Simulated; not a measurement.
Reactions of CH8BSbSi, SMILES `B[SiH2][SbH][CH3]`.

Gas-phase electronic energies from the program, PBE0-D4/def2-TZVP geometries. CBS: MP2 limit from def2 TZ/QZ plus the TZ coupled-cluster correction, frozen cores. This one scheme is used for every species. DFT in def2-TZVPP. B3LYP here is the variant with VWN-RPA as its local correlation; programs differ in this. def2 core potentials past Kr. For Br, Sb, Se outer-core shells are correlated without core-valence functions, which leaves a few kJ/mol of doubt a bond. Scalar relativity is left out up to krypton. One conformer a species, not always the lowest. Close contacts that the SMILES don't draw, and that count in the energies: H···B 1.38 Å in `B[SiH2][SbH][CH3]`.

```tsv
reaction	CCSD(T)/CBS(def2) (kJ/mol)
`B[SiH2][SbH][CH3]` + `C=C=CN` → `BNC=C=C` + `[CH3][SbH][SiH3]`	-129
`B[SiH2][SbH][CH3]` + `C1[SiH2]S1` → `BC1[SiH2]S1` + `[CH3][SbH][SiH3]`	-16
`B[SiH2][SbH][CH3]` + `BCS` → `B[SiH2]B` + `[CH3][SbH][CH2]S`	113
`B[SiH2][SbH][CH3]` + `C[SiH](F)S` → `B[SiH2][SiH](C)F` + `[CH3][SbH][SH]`	98
`B[SiH2][SbH][CH3]` + `BOCO` → `[CH3][SbH][CH2]O` + `BO[SiH2]B`	-14
`B[SiH2][SbH][CH3]` + HBr → `B[SiH2]Br` + `[CH3][SbH2]`	?
`B[SiH2][SbH][CH3]` + `CC(O)[SeH]` → `B[Se]C(C)O` + `[CH3][SbH][SiH3]`	?
`B[SiH2][SbH][CH3]` + `CN[SiH2]F` → `BN(C)[SiH2]F` + `[CH3][SbH][SiH3]`	?
`B[SiH2][SbH][CH3]` + `OBF` → `B[SiH2]OBF` + `[CH3][SbH2]`	2
```

Question: Fill in the missing values. (An estimate is asked.)

Answer: The calculation gave: `B[SiH2][SbH][CH3]` + HBr → `B[SiH2]Br` + `[CH3][SbH2]`: -9.3 kJ/mol; `B[SiH2][SbH][CH3]` + `CC(O)[SeH]` → `B[Se]C(C)O` + `[CH3][SbH][SiH3]`: -88.0 kJ/mol; `B[SiH2][SbH][CH3]` + `CN[SiH2]F` → `BN(C)[SiH2]F` + `[CH3][SbH][SiH3]`: -112.1 kJ/mol.

Largest T1 diagnostic: 0.015, for `B[SiH2]B`.

Wall times of runs on species here (2 to 13 atoms): PBE0-D4/def2-TZVPP single point (24 runs), 0.5 to 4.2 s each; PBE0-D4/def2-TZVP vibrational analysis (19 runs), 3.5 s to 3.3 min each. They ran on 2 to 4 threads of various AMD EPYC, Arm Neoverse and Intel Xeon processors (where recorded). Some hosts were shared, so the times are rough. The program was a development build.
